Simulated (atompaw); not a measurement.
**iron: PAW (atompaw) pseudisation with PBE, scalar-relativistic reference atom.**

* Element: Fe
* Generator: atompaw 4.2.0.5
* Type: PAW
* Functional: PBE
* Relativity: scalar-relativistic
* Frozen core: [Ne]
* Valence charge: 16
* Reference configuration: 3s2 3p6 3d6 4s1.5 4p0 (charge +0.5)
* Partial waves: 3s (bound): rc 0.85 bohr; 4s (bound): rc 1.45 bohr; 3p (bound): rc 1.30 bohr; 4p (bound, empty): rc 1.45 bohr; 3d (bound): rc 1.45 bohr; 3d channel at -0.5 Ry: rc 1.45 bohr; 4f channel at 0.25 Ry: rc 1.30 bohr
* Local potential: troulliermartins scheme with l = 4 at 0 Ry, radius 1.10 bohr
* Core correction: smooth core density matched at 0.80 bohr
* Augmentation charge: sinc compensation charge, radius 1.20 bohr; PAW radius 1.45 bohr; waves and projectors: custom polynom gramschmidtortho

Estimate the cutoffs (Ry, on a coarse ladder) from which the occupation-weighted sum of valence levels, in a spherical-Bessel basis at the reference potential, stays within 10 and 1 mRy of its value at 400 Ry.

80 Ry and 160 Ry.

What does a ghost test show?

No extra level below or beside the all-electron valence levels (s, p, d, f tested).

Is the overlap operator S = 1 + Σ q|β⟩⟨β| positive definite (Bessel basis up to 400 Ry)?

Yes: its lowest eigenvalue is 0.75 (s channel).

Which valence shell sets the plane-wave cutoff?

3s: its level needs 110 Ry to come within 1 mRy, against 70 Ry for 3p.

The atompaw run behind this took 2 s of wall time on one thread (processor not recorded).
